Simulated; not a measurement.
Input (RI-MP2/aug-cc-pV(T+d)Z):
A basis named .json is the Basis Set Exchange file of that set.

Input:
```yaml
crystal:
  periodic: [false, false, false]
  atoms:
    - {symbol: N, position_ang: [-0.01619470, -0.00762807, -1.89004717]}
    - {symbol: H, position_ang: [0.92908906, 0.00565600, -2.25613820]}
    - {symbol: H, position_ang: [-0.50621993, 0.80488266, -2.24706549]}
    - {symbol: H, position_ang: [-0.48065327, -0.83775629, -2.24065501]}
    - {symbol: Cl, position_ang: [0.01014705, 0.00477949, 1.18424016]}
    - {symbol: H, position_ang: [-0.00135290, -0.00063725, -0.15789378]}
basis:
  gaussian:
    orbitals: aug-cc-pV_T+d_Z.json
    fitting: {mean_field: def2-universal-jkfit, correlation: aug-cc-pVTZ-RIFIT.json}
magnetization: {spin_polarized: false}
correlation: {method: mp2, electrons: outside_noble_gas}
```

Output:

```
Functional definition: HF
integrals: 0.12 GiB planned
277 factors; integrals over basis functions are off by at most 1.4e0 eV
437 factors; integrals over basis functions are off by at most 7.7e-1 eV
mean field: 0.37 GiB planned
mean field evaluation 1: about -14048.3499 eV, gradient 3.0e1 eV
mean field evaluation 2: about -14049.7849 eV, gradient 1.5e1 eV
mean field evaluation 4: about -14050.1933 eV, gradient 6.7e-1 eV
mean field evaluation 8: about -14050.1953 eV, gradient 2.1e-6 eV
mean field -14050.19525002 eV, -516.3351518739 hartree, gradient 2.1e-6 eV, S^2 0.000000; 0 other end points of the search recorded, 0 dependent functions left out
6 core orbitals not correlated
reference -14050.19525002 eV, -516.3351518739 hartree; 8, 8 occupied and 179, 179 virtual orbitals, 437 factors
second order -12.41577490 eV of doubles, -0.00000000 eV of singles
Total energy: -14062.61102492 eV, -516.7914231858 hartree
```
